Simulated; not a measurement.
PBE against PBE0 for PbCl2. Each level is taken at its own relaxed geometries (where no basis is named, def2-TZVP with def2 ECPs; DFT functionals carry a dispersion term only where D3 is named).

The structure compared is the lowest at PBE0 among those that both levels reach and that pass the checks made (modes over 15 cm⁻¹, clear bonding, no singlet with degenerate open orbitals and, where defined, T1 under 0.022 for singlets or 0.03 for open shells and <S²> within 0.1 of the pure value). Its geometry at PBE0:

```xyz
3

Pb     0.0097    -0.0117     1.0592
Cl     1.1868     1.4506    -0.5245
Cl    -1.1965    -1.4389    -0.5347
```
Charge 0, spin multiplicity 1.

```
quantity                                                PBE  r2SCAN  B3LYP (VWN5)   PBE0  PBE − PBE0
----------------------------------------------------  -----  ------  ------------  -----  ----------
triplet above singlet (kcal/mol)                       72.7    72.7             -   73.9        -1.2
mean Cl–Pb bond of the singlet (Å)                    2.482   2.462         2.486  2.456      +0.026
highest mode of the singlet (cm⁻¹)                      310     323           311    324         -15
harmonic zero-point energy of the singlet (kcal/mol)   0.99    1.04          1.00   1.04       -0.05
```

A dash: that level gave no like point that passes the checks.

Energy differences are electronic, without zero-point terms. Open shells are unrestricted. Singlets are unrestricted at PBE, r2SCAN, PBE0, B3LYP (VWN5). Only some starts were tried; other isomers or loose complexes may lie lower. Multiplicity 5 is left out (unconverged or unlike at the two levels, or too high above the lowest end found). Modes are matched by rank, not by symmetry. The multiplicity alone is fixed; the levels may sit in different spatial states. 

PBE0 is itself an approximate functional, so these are differences between two approximations. Differences are taken before rounding.
Like structures have the same bonds, angles within 12° and torsions within 30°; open shells and d-metal species must also agree within 0.045 Å and 12 % in the top mode, and such a diatomic may not be both longer by over 0.015 Å and stiffer by over 3 % at one level, to screen out the grossest mismatches of electronic state.
Spin–orbit coupling is left out, which matters for heavy atoms.
Bonds are judged by distance (1.2 times the sum of covalent radii, 1.32 for bridging hydrogen, 1.5 where pieces are held stiffly; atoms across a flat four-ring of two O, N, S or halogen bridges, and doubly bridged s-block atoms, are not joined).
